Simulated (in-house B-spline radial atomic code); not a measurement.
A calculation on neutral promethium: its settings, and results tabulated from the run. Method: scalar-relativistic (X2C) HSE06, spin-polarised, spherical fractional occupations, Fermi nucleus of rms radius 4.962 fm. Calculated with a B-spline radial code for spherical atoms.

Command:
```bash
python run_scf.py task.json out
```
Settings (nuclear radius in fm, mass in u):
```
Z                61
configuration    [Xe] 4f5 6s2
hamiltonian      x2c
method           hse06
spin_polarised   True
nucleus          fermi
rms_radius       4.962
atomic_mass      144.91276
speed_of_light   137.035999084
```

Output (hartree, bohr):
```
 radial grid: 77 intervals, B-splines of order 8, outer radius 50 bohr

 iter        energy (Eh)    residual
    1      -10002.061468    5.61e-01
    2      -10003.030447    7.07e-01
    3      -10018.816999    1.08e-01
    4      -10019.285469    4.22e-02
    5      -10019.339761    3.12e-02
    6      -10019.355971    7.08e-03
    7      -10019.359477    3.16e-03
    8      -10019.359889    5.59e-04
    9      -10019.359901    1.94e-05
   10      -10019.359901    2.41e-06
   11      -10019.359901    2.71e-07

 total energy                    -10019.35990
 kinetic                           10837.6385
 electron-nucleus                 -24523.6610
 Hartree                            3898.0663
 exact exchange                      -55.9678
 exchange-correlation               -175.4359

 orbital      occ     eigenvalue          <r>       <r^2>       <1/r>       r_max
 1s up      1.000     -1654.9905    0.0224889    0.000698      71.899     0.01397
 1s down    1.000     -1654.9904    0.0224889    0.000698      71.899     0.01397
 2s up      1.000      -270.1229    0.0982948   0.0114678     16.5389     0.08364
 2s down    1.000      -270.1224    0.0982935   0.0114674     16.5391     0.08364
 2p up      3.000      -241.4961    0.0867196  0.00919614     14.7828     0.06721
 2p down    3.000      -241.4959    0.0867184  0.00919579     14.7829      0.0672
 3s up      1.000       -59.3853     0.259943   0.0773485     5.92211      0.2386
 3s down    1.000       -59.3253     0.259766   0.0772381     5.92689      0.2385
 3p up      3.000       -50.3115     0.258181   0.0773636     5.42508      0.2337
 3p down    3.000       -50.2490     0.257952   0.0772195     5.42999      0.2336
 3d up      5.000       -37.7017     0.236242   0.0656903     5.10234      0.1919
 3d down    5.000       -37.6460     0.235917   0.0654861     5.10768      0.1917
 4s up      1.000       -12.0724      0.59323    0.397185     2.43501      0.5526
 4s down    1.000       -11.9076     0.592819    0.396601     2.43601      0.5523
 4p up      3.000        -9.0653     0.627626       0.448     2.20658      0.5763
 4p down    3.000        -8.8923     0.627186     0.44735     2.20732      0.5758
 4d up      5.000        -4.7567     0.689163    0.551141     1.92173      0.6037
 4d down    5.000        -4.5604     0.689098    0.551171      1.9211      0.6029
 5s up      1.000        -1.6613      1.43969     2.33157     0.92608        1.29
 5s down    1.000        -1.5723      1.45966      2.3981    0.910027       1.301
 5p up      3.000        -0.9096      1.68365      3.2226     0.77626       1.459
 5p down    3.000        -0.8412      1.71913     3.36439    0.757206        1.48
 4f up      5.000        -0.1453      1.03599     1.48002     1.31365      0.6405
 6s up      1.000        -0.1397      4.36887     21.6286    0.285902       3.738
 6s down    1.000        -0.1320      4.48719      22.824    0.277922        3.84

 Slater integrals (Eh)
   F0(4f up,4f up)               0.917335
   F2(4f up,4f up)               0.420152
   F4(4f up,4f up)               0.260692
   F6(4f up,4f up)               0.186750
   F0(4f up,6s up)               0.268003
   G3(4f up,6s up)               0.010253
   F0(4f up,6s down)             0.261267
   F0(6s up,6s up)               0.206578
   F0(6s up,6s down)             0.203798
   F0(6s down,6s down)           0.201153
```


Caution: exact exchange at fractional occupations of open shells leaves self-interaction of up to several eV.

One-electron X2C: radii and densities carry no picture-change correction, so inner-shell <1/r> comes out high (for 1s by about 2 % at Z = 33, 5 % at 54, 10 % at 75, 30 % at 118) and <r> low.

Time and hardware: the calculation behind this took 1.2 s on one thread (processor not recorded).
